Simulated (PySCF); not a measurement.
# Computed properties of Si(F)(OH)2(OMe) (CH₅FO₃Si), SMILES CO[Si](O)(O)F

Si(F)(OH)2(OMe) (CH5FO3Si), SMILES CO[Si](O)(O)F. Geometry: r2SCAN-D4/def2-SVP. The structure was generated by enumeration, and PubChem lists no compound with its InChIKey, so it may never have been made. The values are those of a single conformer. All values are computed for the isolated molecule unless a solvent is named; none is compared with measurement here.

**Structure.** All 27 harmonic modes at r2SCAN-D4/def2-SVP (PySCF) are real, so it is a minimum. With heavy atoms numbered as in [CH3:1][O:2][Si:3]([OH:4])([OH:5])[F:6], the shortest bond between them is C1–O2 at 1.416 Å and the longest Si3–O5 at 1.637 Å.

**Vibrations.** The strongest infrared lines (harmonic, unscaled, degenerate partners summed) lie at 1153 cm⁻¹ (232 km/mol, O 38 %, C 30 %, H 27 %), 913 cm⁻¹ (206 km/mol, Si 46 %, F 28 %, O 10 %, H 9 %), 966 cm⁻¹ (178 km/mol, Si 47 %, O 34 %, F 10 %). The softest mode is at 45 cm⁻¹ and the zero-point energy is 46.4 kcal/mol.

**Electronic structure.** r2SCAN/def2-TZVP (PySCF) places the frontier levels at -7.37 and 0.20 eV, a gap of 7.57 eV, and gives a dipole moment of 0.37 D and a mean polarisability of 44.3 bohr³. PBE/def2-TZVP (PySCF) at the same geometry gives -7.01 and -0.48 eV, so its gap is 1.04 eV narrower. An orbital gap is neither the optical nor the fundamental gap.

**Excitations.** TDDFT-ωB97X/def2-SVPD (PySCF) has S1 at 8.37 eV (148 nm, f = 0.003, weak); the most intense of the 10 singlets computed lies at 9.88 eV (f = 0.09). T1 (TDA) is at 8.14 eV. TDDFT-PBE/def2-SVPD (PySCF) puts S1 at 6.22 eV. No vertical singlet excitation falls in the visible range (under 3.1 eV).

**NMR.** GIAO shifts at B3LYP/pcSseg-1 (PySCF) (non-relativistic, atoms alike by connectivity averaged): ¹³C at 56.5 ppm against TMS; ¹H from 2.2 to 4.1 ppm against TMS; ²⁹Si at -81.4 ppm against TMS; ¹⁹F at -166.4 ppm against CFCl3.
